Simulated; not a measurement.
Species: the fermium ion Fm3+. Configuration: [Rn] 5f11 (the NIST ground configuration). Calculated with a radial shooting solver on a logarithmic mesh with Libxc functionals: scalar-relativistic Kohn-Sham, LB94 model potential, spin-polarised, spherical densities, finite nucleus; open shells are filled with parallel spins first (spin-orbit coupling, left out, can overturn this in heavy ions); Fermi nuclear charge, rms radius 5.89 fm (estimated from 0.836 A^(1/3) + 0.57 fm).

Unscreened Slater integrals over Kohn-Sham orbitals (hartree). They are taken over the spin-up orbitals.

F0(5f,5f): 0.86427
F2(5f,5f): 0.42909
F4(5f,5f): 0.28034
F6(5f,5f): 0.20593
F0(5f,6p): 0.66641
F2(5f,6p): 0.28752
G2(5f,6p): 0.17990
G4(5f,6p): 0.13401
F0(5f,6s): 0.77817
G3(5f,6s): 0.23709
F0(6p,6p): 0.58356
F2(6p,6p): 0.31932
F0(6p,6s): 0.64121
G1(6p,6s): 0.38929
F0(6s,6s): 0.73015

Derived for the open shells (J is the average intra-shell exchange parameter used in DFT+U). 5f: F4/F2 = 0.653, F6/F2 = 0.480, J = (286 F2 + 195 F4 + 250 F6)/6435 = 0.03557 hartree.

Run time: the calculation behind this took 1.8 s of wall time on one thread (processor not recorded).
